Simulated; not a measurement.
**How the barrier moves along a series**

1,2-elimination: in every member these bonds form or tighten: C–H; these break or loosen: C–Si, H–N. Only the spectator groups change.

Gas-phase electronic energies, without zero-point energy, by CCSD(T) at an estimated basis limit (MP2 extrapolated from triple and quadruple zeta, plus CCSD(T) − MP2 in triple zeta); the program, def2-TZVPP and QZVPP, frozen cores, on PBE0-D4/def2-TZVP structures. Extrapolation: Hartree–Fock as exp(−7.88 √X), correlation as X^−2.97. All energies, in kcal/mol, count from the reactant; the end structure is reached by relaxing down from the saddle. Brackets give SMILES, or, where every atom is bracketed, only which atoms are joined. Steps whose reference was doubtful or whose search ended elsewhere are left out.

| reactants | products | saddle | end structure | saddle by PBE-D4/TZ |
| --- | --- | --- | --- | --- |
| CH₅Cl₂NSi ([CH3][Si]([NH2])([Cl])[Cl]) | SiNHCl₂ ([NH][Si]([Cl])[Cl]) + CH₄ | 84.00 | 58.29 | 74.64 |
| CH₆ClNSi ([CH3][SiH]([NH2])[Cl]) | SiNH₂Cl ([NH][SiH][Cl]) + CH₄ | ? | 52.88 | 74.96 |
| CH₇NO₂Si ([CH3][Si]([NH2])([OH])[OH]) | SiNH₃O₂ ([NH][Si]([OH])[OH]) + CH₄ | 78.13 | 51.43 | 69.11 |
| C₂H₉NSi (CN[SiH2]C) | CH₅NSi ([CH3][N][SiH2]) + CH₄ | 84.54 | 49.61 | 75.43 |
| C₂H₉NSi (CC[SiH2]N) | SiNH₃ ([NH][SiH2]) + C₂H₆ (CC) | 82.58 | 49.08 | 74.45 |

(1) Fit a straight line of the saddle against the PBE-D4 saddle to the 4 complete rows, and use it to predict the missing value.

(2) With the table complete, does the saddle's height follow the energy of the end structure?

(3) How do the PBE-D4 saddles lie against the coupled-cluster estimate?

T1 diagnostic: at most 0.015. The restricted Hartree–Fock reference is unstable towards an unrestricted one at one or more of these structures.

For scale, one of the runs: CCSD(T)/def2-TZVPP, 264 basis functions, launched by `dft run in.yaml --threads 8 --pin off --events-out ev --progress --plain --max-ram 19148MiB`. Time: 68 s of wall clock on 8 CPU threads of an Intel Xeon Platinum 8259CL; the host was shared. Peak host memory: 6.8 GiB.

Results:

(1) Means: x̄ = 73.41, ȳ = 82.31. Σ(x − x̄)(y − ȳ) = 24.84 and Σ(x − x̄)² = 25.16, so the slope is 0.987 (correlation 0.98). For x = 74.96: y = 82.31 + 0.987 × (74.96 − (73.41)) = 83.84 kcal/mol. The calculation gives 83.92 kcal/mol, so the line misses by 0.08 kcal/mol.



(2) Hardly: the correlation over these 5 members is only 0.20.

(3) All lower, by 8.13 to 9.36 kcal/mol.
